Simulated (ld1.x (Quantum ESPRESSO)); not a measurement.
## An all-electron radial function and its pseudo partner (thorium (Th))

Columns: radius, all-electron u(r) and pseudo u(r) of the 6d shell (level -8.70 eV) of thorium in the configuration [Xe] 4f14 5d10 5f0 6s2 6p6 6d2 7s1 7p0; PW91, scalar-relativistic, RRKJ scheme, ld1.x (Quantum ESPRESSO) 7.5.

```tsv
r (bohr)	all-electron	pseudo
0.210	-0.1256	-0.0019
0.420	-0.0187	-0.0150
0.630	0.2764	-0.0478
0.840	0.2681	-0.1045
1.050	0.0800	-0.1837
1.260	-0.1453	-0.2791
1.470	-0.3404	-0.3811
1.680	-0.4849	-0.4783
1.890	-0.5792	-0.5605
2.100	-0.6315	-0.6201
2.310	-0.6518	-0.6539
2.520	-0.6489	-0.6620
2.730	-0.6302	-0.6484
2.940	-0.6013	-0.6187
3.150	-0.5659	-0.5791
3.360	-0.5271	-0.5351
3.570	-0.4867	-0.4903
3.780	-0.4461	-0.4472
3.990	-0.4064	-0.4065
4.200	-0.3682	-0.3682
4.410	-0.3319	-0.3319
4.620	-0.2979	-0.2979
4.830	-0.2665	-0.2665
5.040	-0.2376	-0.2376
5.250	-0.2114	-0.2114
5.460	-0.1878	-0.1878
```

How many radial nodes do the two functions have?

The all-electron 6d function has n − l − 1 = 3 (the table is too coarse to show those close to the nucleus); the pseudo-wave has 0, since the states of the same l below it are removed with the core.

At about which radius was the pseudo-wave matched?

4.20 bohr, where the columns begin to agree (steps of 0.21 bohr).

Is the pseudo-wave norm-conserving?

Yes: the RRKJ scheme keeps the norm inside the radius equal to the all-electron one, which fixes the energy derivative of the logarithmic derivative at the level.

Timing: the calculation behind this took 11 s (wall time) on one thread (processor not recorded).
